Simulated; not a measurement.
Values are calculated unless marked as measured or tabulated.
Am LXXXVI, configuration [Ne] (the NIST ground configuration).

Level of theory: Dirac Kohn-Sham, BLYP, spin-unpolarised, spherical densities, finite nucleus; Fermi nuclear charge, rms radius 5.9048 fm (a radial shooting solver on a logarithmic mesh with Libxc functionals).

Energy parts (eV):
total: -533396.85
kinetic: 707606.42
electron-nucleus: -1266587.31
Hartree: 30960.53
exchange-correlation: -5376.49

Orbitals (lengths in bohr, moments of r in powers of bohr):
orbital  occ.  eigenvalue (eV)       <r^4>
1s1/2       2        -134242.0   1.643e-07
2s1/2       2        -32241.89  0.00002057
2p1/2       2        -31599.23  0.00001149
2p3/2       4        -26953.66  0.00002236

The highest occupied level is 2p3/2 at -26954 eV. For comparison, the ionisation energy in NIST's Atomic Spectra Database is 27110 eV (theoretical). In exact Kohn-Sham theory the highest level is minus the ionisation energy; the functional's error, spin-orbit coupling or QED terms that a run lacks, the filling of open shells and the uncertainty of a tabulated value can all part the two. The electron density at the nucleus is 7.521e+06 e/bohr^3. The density falls to 0.001 e/bohr^3 at r = 0.25 bohr.

Time and hardware: the calculation behind this took 0.04 s on one thread (processor not recorded).
